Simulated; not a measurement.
Correlation energies from several functionals, in hartree. Species: S15+ 1s1; Mo32+ [Ne]. Calculated with a radial shooting solver on a logarithmic mesh with Libxc functionals: non-relativistic Kohn-Sham, exchange-only PBE, spin-polarised, spherical densities, point nucleus. Every spin shell is full or empty, so the densities are truly spherical. Functionals are evaluated on that one density, not self-consistently.

functional,S15+,Mo32+
PW92,-0.056433,-1.2474
VWN5,-0.056350,-1.2517
PZ,-0.057028,-1.2514
Wigner,0,-0.55635
Chachiyo,-0.056063,-1.2391
PBEsol,-0.0086973,-0.52801
P86,-0.017489,-0.71410
PW91,-0.0099050,-0.53398
AM05,-0.049208,-1.1306
OP (B88),0,-0.50806
TPSS,0,-0.44463
revTPSS,0,-0.45044
r2SCAN,0,-0.43590
B95,0,-0.67932
Tao-Mo,0,-0.40567

Cost: of two timed runs behind this, the shorter took 0.04 s of wall time and the longer 0.08 s, on one thread (processor not recorded).
